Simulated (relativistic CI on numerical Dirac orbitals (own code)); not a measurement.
**Pa86+: sensitivity of the levels to the model**

Base calculation: Dirac-Coulomb-Breit CI, orbitals from a KLI potential per configuration, QED by a radiative potential, unscaled Slater integrals.

Configurations in the expansion (outside the closed core 1s2): 2s2 2p, 2s 2p2, 2p3, 2s2 3s, 2p2 3s, 2s2 3p, 2p2 3p, 2s2 3d, 2p2 3d, 2s 2p 3s, 2s 2p 3p, 2s 2p 3d, 2s2 4s, 2s2 4p, 2s2 4d, 2s2 4f. Levels of other configurations are missing.

Variants: (1) P86 correlation estimate; (2) QED terms removed; (3) one mean potential for all configurations. Shifts of the energy above 2s2 2p 2P°_1/2, in eV, for the lowest level and the first level of each name with at least 55 % of one term (blank where a level changes its place among those of its configuration and J or its character, or is not in the variant):

| Level | Base | Δ(1) | Δ(2) | Δ(3) |
| --- | --- | --- | --- | --- |
| 2s2 2p 2P°_1/2 | 0.0 | 0.0 | 0.0 | 0.0 |
| 2s2 2p 2P°_3/2 | 3876.7 | 0.0 | 0.0 | +0.2 |
| 2s 2p2 4P_3/2 | 4161.2 | -0.2 | +36.8 | +0.4 |
| 2s 2p2 2D_5/2 | 4204.6 | -0.2 | +36.8 | +0.4 |
| 2s 2p2 2P_1/2 | 4308.5 | -0.2 | +36.9 | +0.4 |
| 2s 2p2 2D_3/2 | 4308.5 | -0.2 | +36.9 | +0.4 |
| 2s 2p2 4P_5/2 | 8056.8 | -0.2 | +36.2 | +0.4 |
| 2s 2p2 2S_1/2 | 8204.8 | -0.2 | +36.2 | +0.4 |
| 2s 2p2 2P_3/2 | 8205.5 | -0.2 | +36.2 | +0.4 |
| 2p3 4S°_3/2 | 8524.5 | -0.4 | +73.9 | +0.9 |
| 2p3 2D°_5/2 | 8545.6 | -0.4 | +73.9 | +0.9 |
| 2p3 2P°_1/2 | 8626.9 | -0.4 | +73.9 | +0.9 |
| 2s2 3s 2S_1/2 | 17546.9 | +1.4 | -4.1 | -0.9 |
| 2s2 3p 2P°_1/2 | 17674.0 | +1.3 | +7.3 | -0.7 |
| 2s 2p 3s 4P°_1/2 | 17816.3 | +1.1 | +32.5 | -1.1 |
| 2s 2p 3s 4P°_3/2 | 17849.7 | +1.1 | +32.7 | -1.1 |
| 2s 2p 3s 2P°_1/2 | 17897.0 | +1.1 | +32.3 | -1.0 |
| 2s 2p 3p 4D_1/2 | 17922.7 | +1.1 | +43.7 | -0.9 |
| 2s2 3p 2P°_3/2 | 18819.0 | +1.3 | +6.5 | -0.6 |
| 2s2 3d 2D_3/2 | 18889.8 | +1.3 | +9.1 | -1.0 |
| 2s 2p 3d 4F°_3/2 | 19144.4 | +1.1 | +45.8 | -1.5 |
| 2s2 3d 2D_5/2 | 19175.8 | +1.3 | +12.6 | -0.9 |

At this charge energies of transitions that change n are usually good to better than 1 %, and those within a shell (Δn = 0) to a few per cent.

Ionisation energy from the two ground configurations alone: base 30791.3 eV; QED terms removed 30799.6 eV. The NIST ASD value (theoretical) is 30800 eV.

LS names give the leading component of a level, which can be under half, so a name can repeat, a term be missing and a line seem to break the LS rules.

Cost: 4 timed runs behind this took 0.25 to 0.51 s of wall time each, on one thread (processor not recorded).
